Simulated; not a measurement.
The structure below was handed to an optimiser as a first guess. C5H10, drawn as [CH]CCCC.

```xyz
15

C      1.3178    -0.4640     0.4286
C      0.5109     0.3316    -0.6049
C     -0.9173    -0.2070    -0.7789
C     -1.8053     0.0712     0.4336
C      2.7609     0.0142     0.4645
H      1.3136    -1.5425     0.1631
H      0.8806    -0.3425     1.4417
H      0.4756     1.4048    -0.3143
H      1.0257     0.2654    -1.5888
H     -1.3732     0.2867    -1.6644
H     -0.8926    -1.3002    -0.9798
H     -2.8473    -0.2375     0.2060
H     -1.4592    -0.5066     1.3154
H     -1.8034     1.1551     0.6765
H      2.8132     1.0714     0.8018
```
Charge 0, spin multiplicity 1.

### Question
Where does a relaxation with PBE0-D3(BJ)/def2-TZVP, restricted as run take it?

### Answer
After 29 energy evaluations the energy has fallen by 86.1 kcal/mol and it rearranges, SMILES C=CCCC. Against the intended bonding: No longer counted as bonds: C1–H7 (1.11 → 2.11 Å). Newly counted as bonds: C5–H7 (2.15 → 1.08 Å). The end point (C1): minimum.

Final geometry:
```xyz
15

C      1.2920    -0.4933     0.1413
C      0.4824     0.2582    -0.8616
C     -0.9847    -0.1718    -0.8880
C     -1.7255     0.1547     0.3967
C      1.9503     0.0449     1.1580
H      1.3210    -1.5749     0.0102
H      2.5204    -0.5617     1.8522
H      0.5498     1.3322    -0.6568
H      0.9128     0.0976    -1.8575
H     -1.4793     0.3155    -1.7342
H     -1.0376    -1.2491    -1.0827
H     -2.7675    -0.1692     0.3484
H     -1.2594    -0.3319     1.2565
H     -1.7191     1.2318     0.5877
H      1.9444     1.1170     1.3299
```

Another start of this set ends 3.18 kcal/mol lower at this level (C=C(C)CC; C1). Bonds are judged by distance (1.2 times the sum of covalent radii, 1.32 for bridging hydrogen, 1.5 where pieces are held stiffly; atoms across a flat four-ring of two O, N, S or halogen bridges, and doubly bridged s-block atoms, are not joined).
